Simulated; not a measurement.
The numbers below are computed, except where a source is named.
Fr83+, 4 electrons, occupied as [He] 2s2. Code: a radial shooting solver on a logarithmic mesh with Libxc functionals. Model: scalar-relativistic Kohn-Sham, PBEsol, spin-polarised, spherical densities, finite nucleus; Fermi nuclear charge, rms radius 5.6951 fm.

Radial electron density D(r) = 4 pi r^2 rho(r):

| r (bohr) | D(r) (e/bohr) |
|---|---|
| 0.001013 | 16.42 |
| 0.001217 | 21.07 |
| 0.001475 | 27.10 |
| 0.001773 | 34.18 |
| 0.002131 | 42.63 |
| 0.002562 | 52.48 |
| 0.003104 | 64.09 |
| 0.003731 | 76.11 |
| 0.004485 | 88.32 |
| 0.005434 | 100.1 |
| 0.006531 | 109.0 |
| 0.007851 | 113.9 |
| 0.009513 | 113.0 |
| 0.01143 | 105.4 |
| 0.01374 | 91.64 |
| 0.01652 | 73.64 |
| 0.02002 | 54.34 |
| 0.02406 | 39.84 |
| 0.02892 | 32.45 |
| 0.03505 | 32.37 |
| 0.04212 | 35.91 |
| 0.05063 | 37.48 |
| 0.06135 | 33.05 |
| 0.07375 | 23.60 |
| 0.08864 | 13.11 |
| 0.1066 | 5.446 |
| 0.1291 | 1.511 |
| 0.1552 | 0.2922 |
| 0.1865 | 0.03483 |

D(r) has 2 maxima, at r = 0.00844, 0.0490 bohr, and minima at 0.0318 bohr, inside which lie 2.08 electrons.

Cost: the run behind this took 0.06 s (wall time) on one thread (processor not recorded).
